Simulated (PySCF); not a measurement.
# Finite-field polarisability of Rb⁺ (rubidium, charge +1)

[Kr], closed-shell 1S. All numbers are calculated (PySCF 2.14, scalar relativity through the core potential, in def2-TZVPPD with the def2 core potential (28 electrons)). Frozen: nothing. Energy changes in a uniform field (μhartree):

```tsv
axis	F (au)	HF	MP2	CCSD	CCSD(T)
x	0.0049	-99.766	-102.433	-102.725	-102.793
x	0.0098	-399.124	-409.804	-410.971	-411.243
```

(1) Derive α along x at CCSD(T) from the two fields.

(2) And the mean polarisability at each level?

Answers

(1) With ΔE = −αF²/2 − γF⁴/24, α = −(16 ΔE(F) − ΔE(2F))/(6F²) = 8.562 bohr³.

(2) HF 8.310, MP2 8.532, CCSD 8.556, CCSD(T) 8.562 bohr³.
